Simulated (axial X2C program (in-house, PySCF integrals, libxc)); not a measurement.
**BrLrBr: the levels of the configuration d0 s1 p(π)0**

Calculated with an in-house all-electron X2C program for linear molecules (integrals from PySCF): two-component X2C with atomic mean-field Coulomb and Gaunt terms, basis Br dyall-v3z, Lr dyall-v3z (cores contracted in-house). Orbitals come from Hartree–Fock averaged over the configuration Lr d0 s1 p(π)0; CI then distributes these electrons over the d, s, p(π) shells of Lr.

Br–Lr–Br held linear, both bonds 2.667 Å (near the minimum of the configuration average).

Active spinors (ω > 0):

```
shell    ω  ε (eV)                   character
    d  3/2    1.85                    99% Lr d
    d  5/2    1.98                    99% Lr d
    d  1/2    3.05  83% Lr d, 6% Br d, 5% Lr g
    d  3/2    3.19  82% Lr d, 6% Br d, 5% Lr g
    d  1/2    3.96           84% Lr d, 8% Lr g
    s  1/2   -4.01          59% Lr s, 35% Lr d
 p(π)  1/2    1.15           85% Lr p, 8% Lr f
 p(π)  3/2    1.36           87% Lr p, 8% Lr f
```

Lowest levels of this model:

```
  Ω  energy (cm⁻¹)    g∥  configuration
1/2              0  2.00        100% s1
3/2          16549  2.02        100% d1
5/2          18820  6.00        100% d1
```

g∥ is the magnitude of 2⟨Lz + ge Sz⟩ for the +Ω component.

Problem. From Ω and g∥ of the lowest level, whose 2⟨Lz + ge Sz⟩ is positive, find ⟨Sz⟩ and ⟨Lz⟩ (ge = 2.0023).

Solution. Ω = ⟨Lz⟩ + ⟨Sz⟩ = 1/2 and ⟨Lz⟩ + ge⟨Sz⟩ = 1.000, so ⟨Sz⟩ = 0.50 and ⟨Lz⟩ = 0.00.

Occupations of the active spinors in the lowest level by ω, shell by shell in order of energy: -5/2: 0.00; -3/2: 0.00 0.00 0.00; -1/2: 0.00 0.00 0.00 0.00; 1/2: 0.00 0.00 1.00 0.00; 3/2: 0.00 0.00 0.00; 5/2: 0.00. The leading determinant has weight 1.00 among 4.

This point took 19 s on 1 thread of Intel(R) Xeon(R) Platinum 8488C (Sapphire Rapids), on a shared host.

Dynamic correlation is missing, so gaps between terms are too wide and other configurations may lie lower; the lowest level listed is that of this model, not necessarily the ground state. For d shells the ligand-field splittings (σ, π, δ) and their order can be off by a thousand cm⁻¹ or more. At most 6 roots were kept for each Ω > 0 (twice that for Ω = 0) within 3.2 eV of the lowest, so higher up levels can be missing between those listed; levels with Ω > 0 are doubly degenerate and listed once, Ω = 0 levels singly. States that fill the shells left empty in the average are placed too high. The molecule was held linear; bending was not examined.
